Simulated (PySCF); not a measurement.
C5H10Si. Atoms are numbered in the order given.

```xyz
16

C      3.1819    -0.5186     0.4428
C      1.9769    -0.0609     0.8095
Si     0.7195     0.6527    -0.3867
C     -0.8690    -0.3326    -0.3771
C     -2.0640     0.1759    -0.0328
C     -3.3622    -0.5727     0.0042
H      3.5155    -0.4916    -0.6012
H      3.8928    -0.9402     1.1631
H      1.7046    -0.1204     1.8726
H      0.3780     2.0587    -0.0090
H      1.3511     0.6470    -1.7421
H     -0.8271    -1.3957    -0.6561
H     -2.1255     1.2362     0.2515
H     -3.8045    -0.5443     1.0156
H     -3.2364    -1.6256    -0.2902
H     -4.1034    -0.1087    -0.6702
```
Charge 0, spin multiplicity 1.

The structure is a stationary point at B3LYP-D3(BJ)/def2-SVP. The structure was generated by enumeration; whether it is a known compound was not checked. The values are those of a single conformer.

Method: PBE/def2-TZVP in PySCF.

ESP charges are fitted to the potential on shells at 1.4 to 2.0 van der Waals radii. Atomic charges (e):

| atom | Mulliken | Löwdin | meta-Löwdin | ESP fit | IAO |
|---|---|---|---|---|---|
| C1 | -0.24 | -0.22 | -0.22 | -0.40 | -0.28 |
| C2 | -0.18 | -0.31 | -0.34 | -0.11 | -0.42 |
| Si3 | 0.22 | 0.30 | 0.58 | 0.18 | 0.73 |
| C4 | -0.21 | -0.29 | -0.37 | -0.40 | -0.45 |
| C5 | -0.10 | -0.21 | -0.07 | 0.15 | -0.10 |
| C6 | -0.32 | -0.30 | -0.35 | -0.53 | -0.43 |
| H7 | 0.12 | 0.12 | 0.12 | 0.18 | 0.15 |
| H8 | 0.12 | 0.12 | 0.12 | 0.17 | 0.15 |
| H9 | 0.11 | 0.14 | 0.12 | 0.13 | 0.15 |
| H10 | -0.04 | -0.02 | -0.10 | -0.06 | -0.12 |
| H11 | -0.04 | -0.02 | -0.10 | -0.04 | -0.12 |
| H12 | 0.10 | 0.14 | 0.12 | 0.19 | 0.15 |
| H13 | 0.10 | 0.14 | 0.11 | 0.09 | 0.14 |
| H14 | 0.13 | 0.13 | 0.13 | 0.15 | 0.16 |
| H15 | 0.12 | 0.13 | 0.12 | 0.15 | 0.15 |
| H16 | 0.13 | 0.13 | 0.13 | 0.16 | 0.16 |

Give the Mayer and Wiberg (Löwdin basis) orders of the bonds. (The exact figures need the calculation; the answer reports its results.)


```json
[
 {"bond": "C1–C2", "Mayer": "1.94", "Wiberg": "2.22"},
 {"bond": "C2–Si3", "Mayer": "1.00", "Wiberg": "1.12"},
 {"bond": "Si3–C4", "Mayer": "1.01", "Wiberg": "1.14"},
 {"bond": "C4–C5", "Mayer": "1.89", "Wiberg": "2.06"},
 {"bond": "C5–C6", "Mayer": "0.99", "Wiberg": "1.32"},
 {"bond": "C1–H7", "Mayer": "0.94", "Wiberg": "0.89"},
 {"bond": "C1–H8", "Mayer": "0.94", "Wiberg": "0.89"},
 {"bond": "C2–H9", "Mayer": "0.92", "Wiberg": "0.84"},
 {"bond": "Si3–H10", "Mayer": "0.93", "Wiberg": "0.90"},
 {"bond": "Si3–H11", "Mayer": "0.93", "Wiberg": "0.90"},
 {"bond": "C4–H12", "Mayer": "0.92", "Wiberg": "0.83"},
 {"bond": "C5–H13", "Mayer": "0.94", "Wiberg": "0.82"},
 {"bond": "C6–H14", "Mayer": "0.95", "Wiberg": "0.89"},
 {"bond": "C6–H15", "Mayer": "0.97", "Wiberg": "0.90"},
 {"bond": "C6–H16", "Mayer": "0.95", "Wiberg": "0.89"}
]
```
